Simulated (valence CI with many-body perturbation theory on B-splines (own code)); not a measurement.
# Cm⁵⁵⁺: key properties

Method: configuration interaction combined with many-body perturbation theory (CI+MBPT): five valence electrons over a frozen Dirac-Fock core [Kr], radial functions for each j: 7 s, 7 p, 8 d, 6 f, 4 g, 1 h, with the one-electron correlation potential Σ1, the two-electron term Σ2, the three-electron term Σ3, Breit, model QED; selected CI, second order for the rest (own B-spline code, finite nucleus).

No measured spectrum was set against this ion. As an estimate, large intervals hold to a few tenths of a per cent, small ones and those within an open d or f shell to about a per cent. The list stops below the first excitations out of the core. Only levels of the ground parity were solved; by the run's estimate the other parity begins above the list, which can be wrong where configurations are misplaced.

Levels are named by their leading jj configuration (3d3/2^4 stands for four electrons in 3d with j = 3/2), which in mixed levels can hold well under half, so a name can repeat and another be missing.

Rates and lifetimes use the calculated energies. Strong lines usually hold to 10 to 20 %, long lifetimes can be off by a factor of two.

(1) What is the ground level?

(2) How well does LS coupling describe the low levels?

(3) What is the ionisation energy?

## Answers

(1) (4d3/2^4 4d5/2) J=5/2, composition 27 % 4d⁵ ²D + 22 % 4d⁵ ⁴P + 20 % 4d⁵ ²F, g = 1.234.

(2) Among the lowest 20 levels the leading LS term, summed over configurations, holds 49 % on average. For single configurations the figures are 49 % in LS and 99 % in jj coupling. Terms mix most in the J = 5/2 level at 0 cm⁻¹, where the leading one holds 28 %.

(3) 3361.6 eV; NIST lists 3360 ± 5 eV (theoretical).

The calculation behind this took 5.8 min of wall time on one thread of Intel Xeon Platinum 8259CL (Skylake/Cascade Lake). The host was shared with other jobs, which can slow a run.
